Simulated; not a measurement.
A geometry optimisation was started from the structure below. Hexafluorodisilane, multiplicity 3.

```xyz
8

F      1.9194    -0.2904    -1.2172
Si     1.1029    -0.0362     0.1022
F      1.7574     1.2114     0.7560
F      1.6008    -1.2484     1.0602
Si    -1.0930     0.0680    -0.1090
F     -1.5990     1.2833    -1.0756
F     -1.7803    -1.2266    -0.7764
F     -1.9083     0.2389     1.2598
```
Charge 0, spin multiplicity 3.

Method: PBE0/def2-TZVP, unrestricted.

After 33 energy evaluations the energy has fallen by 353.6 kJ/mol and it ends as a complex of F3Si + F3Si (closest contact F1···F8 3.0 Å), SMILES F[Si](F)F.F[Si](F)F. Against the intended bonding: No longer counted as bonds: Si2–Si5 (2.21 → 4.22 Å). The end point (Ci): very flat minimum (lowest mode 11 cm⁻¹; its symmetry is not resolved).

Final geometry:
```xyz
8

F      1.3122    -0.4590    -0.5602
Si     1.7836    -0.6003     0.9488
F      1.9635     0.8594     1.5278
F      3.2040    -1.2955     0.9345
Si    -1.7846     0.6008    -0.9496
F     -3.2085     1.2887    -0.9389
F     -1.9568    -0.8621    -1.5228
F     -1.3134     0.4680     0.5603
```

At this level the state lies 339.5 kJ/mol above the end found at multiplicity 1. At the end point <S²> = 2.00. Which piece holds the spin is not read from the run. Distances between the pieces and their soft modes are only loosely converged. Bonds are judged by distance (1.2 times the sum of covalent radii, 1.32 for bridging hydrogen, 1.5 where pieces are held stiffly; atoms across a flat four-ring of two O, N, S or halogen bridges, and doubly bridged s-block atoms, are not joined).
